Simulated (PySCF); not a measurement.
**Badger's rule along the sixth-period p block: bonds to Ga**

r²SCAN in PySCF with def2-SVP on every atom (core potentials on Tl, Pb, Bi, At), for the lowest determinant that a PBE0 search found; no spin–orbit coupling. Badger's rule says that Re = d + c·k^(−1/3) for bonds between atoms of fixed rows.

| molecule | state (unpaired electrons) | Re (Å) | k (mdyn/Å) |
| --- | --- | --- | --- |
| GaAt | singlet (closed shell) | 2.673 | 1.20 |
| GaPb | quartet (σ ↑, π ↑↑) | 2.718 | ? |
| GaBi | triplet (π ↑↑) | 2.841 | ? |
| TlGa | triplet (σ ↑, π ↑) | 2.911 | 0.461 |

Fix c and d from GaAt and TlGa.

c = (2.911 − 2.673)/(0.461^(−1/3) − 1.2^(−1/3)) = 0.673, d = 2.673 − c·1.2^(−1/3) = 2.039 Å.

Predict k of the others and set the computed values beside them.



```tsv
molecule	k by the rule	k computed	difference (%)
GaPb	0.977	0.838	17
GaBi	0.593	0.776	-24
```

The rule misses by 20 % on average; it knows nothing of spin state or of how ionic a bond is, and both change along this series.

Spin–orbit coupling is left out, which matters for elements this heavy, above all for dissociation energies. States were picked by a PBE0 search and need not be the measured ground states.
